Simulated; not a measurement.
Gas-phase electronic energies from the program, PBE0-D4/def2-TZVP geometries. CBS: MP2 limit from def2 TZ/QZ plus the TZ coupled-cluster correction, frozen cores. This one scheme is used for every species. Functionals use def2-TZVPP. B3LYP here is the variant with VWN-RPA as its local correlation; programs differ in this. Elements past krypton have def2 core potentials. For Sn outer-core shells are correlated without core-valence functions, which leaves a few kJ/mol of doubt a bond. One conformer a species, not always the lowest.

`FBN[CH2][SnH3]` + HCl → `Cl[CH2][SnH3]` + `NBF`  (substitution at a C–N bond)

`FBN[CH2][SnH3]`:

```xyz
12

F     2.315    0.706    1.163
B     2.098    0.525   -0.147
N     0.795    0.543   -0.632
C    -0.411    0.725    0.145
Sn   -1.604   -1.084    0.261
H     3.031    0.352   -0.875
H     0.655    0.387   -1.617
H    -1.026    1.530   -0.265
H    -0.136    1.010    1.161
H    -3.106   -0.787    1.021
H    -1.874   -1.632   -1.337
H    -0.736   -2.275    1.122
```

HCl:

```xyz
2

Cl    0.364   -0.158   -0.501
H    -0.364    0.158    0.501
```

`Cl[CH2][SnH3]`:

Cartesian coordinates in Å:
```
Cl 1.595 -0.157 -1.717
C 0.000 -0.489 -0.996
Sn -0.150 0.407 0.961
H -0.118 -1.570 -0.939
H -0.756 -0.087 -1.668
H 1.069 -0.254 1.950
H -1.693 0.058 1.611
H 0.053 2.090 0.798
```

`NBF`:

Z-matrix (Å, degrees):
```
N
B 1 1.389
H 1 1.006 2 122.9
H 1 1.004 2 122.4 3 -180.0
F 2 1.337 1 119.2 3 0.0
H 2 1.196 1 121.8 3 -180.0
```

Question: Is it downhill or uphill in electronic energy at CCSD(T)/CBS, and by how much? (Estimate.)

Answer: the program gave: Downhill: ΔE = -2.4 kcal/mol.

Question: What do these levels give: B3LYP-D4, revPBE, BLYP, PBE0, B3LYP, HF/def2-TZVPP? (An estimate is asked.)

Answer: Computed: B3LYP-D4 -2.2, revPBE -3.6, BLYP -3.4, PBE0 -2.9, B3LYP -3.2, HF/def2-TZVPP -4.4 kcal/mol.

Question: What do rigid-rotor, harmonic-oscillator terms from PBE0-D4/def2-TZVP frequencies (298.15 K, 1 bar) make of the CCSD(T)/CBS value? (Best estimate.)

Answer: The calculation gave: ΔZPE = +1.6 kcal/mol, ΔH = -1.3 kcal/mol, ΔS = 22 J/(mol·K), ΔG = -2.9 kcal/mol. Modes under 50 cm⁻¹ make the entropy rough.

Largest T1 diagnostic among the species: 0.013.

The D4 term adds +1.0 kcal/mol with B3LYP and +0.6 kcal/mol with PBE0; it sums over pairs of atoms, weighted by their polarisabilities, and B3LYP, whose exchange is more repulsive, gets the larger term. In def2-TZVPP, CCSD(T) changes the Hartree–Fock value by +2.8 kcal/mol (the triples alone add +0.1 kcal/mol) and MP2 changes it by +2.2 kcal/mol. At CCSD(T), def2-SVP lies +4.1 kcal/mol from the extrapolated value and def2-TZVPP +0.8 kcal/mol.

Wall-clock times of runs on species here (2 to 12 atoms): PBE0-D4/def2-TZVPP single point (4 runs), 0.2 to 6.5 s each; CCSD(T)/def2-SVP single point (4 runs), 0.1 to 14 s each; B3LYP-D4/def2-TZVPP single point (4 runs), 0.25 to 10 s each; PBE0-D4/def2-TZVP relaxation (4 runs), 0.65 to 98 s each; CCSD(T)/def2-TZVPP single point (4 runs), 0.25 s to 12 min each; PBE0-D4/def2-TZVP vibrational analysis (4 runs), 1.5 s to 3.5 min each. They ran on 2 to 4 threads of Arm Neoverse N1 or Arm Neoverse V2 (where recorded). Some hosts were shared, so the times are rough. The program was a development build.
